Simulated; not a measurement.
Cartesian coordinates (Å):
```xyz
34

B      1.6972    -0.6021    -0.6020
P      0.5081    -1.7175     0.5079
P      0.5081     0.5081    -1.7172
P      2.7569     0.5465     0.5466
B     -0.5955    -2.9051    -0.5952
B     -0.5951    -0.5951    -2.9049
B     -0.6020    -0.6020     1.6970
B     -0.6020     1.6972    -0.6020
B      1.7259     1.7259     1.7257
P     -1.6821    -1.6821    -1.6823
P     -1.7175     0.5080     0.5079
P      0.5467     0.5466     2.7566
P      0.5465     2.7569     0.5467
B     -2.9051    -0.5954    -0.5953
H      2.4303    -1.2919    -1.2921
H      1.3671    -2.4798     1.3670
H      1.3672     1.3671    -2.4794
H      3.6778    -0.1797     1.3665
H      3.6777     1.3662    -0.1799
H      0.1749    -3.5537    -1.2933
H     -1.2939    -3.5524     0.1759
H      0.1758    -1.2932    -3.5528
H     -1.2932     0.1758    -3.5528
H     -1.2919    -1.2919     2.4301
H     -1.2918     2.4302    -1.2921
H      2.4295     2.4295     2.4294
H     -2.5069    -2.5069    -2.5073
H     -2.4797     1.3670     1.3670
H     -0.1798     1.3664     3.6774
H      1.3665    -0.1798     3.6774
H     -0.1798     3.6777     1.3666
H      1.3662     3.6778    -0.1799
H     -3.5535     0.1751    -1.2933
H     -3.5526    -1.2938     0.1758
```
Charge 0, multiplicity 1.

Predict the LUMO, HOMO and total energy from PBE-D3(BJ)/def2-SVP run with an electronic-structure code.


```yaml
LUMO: -1.77 eV
HOMO: -5.75 eV
total_energy: -2573.4179 Ha
```
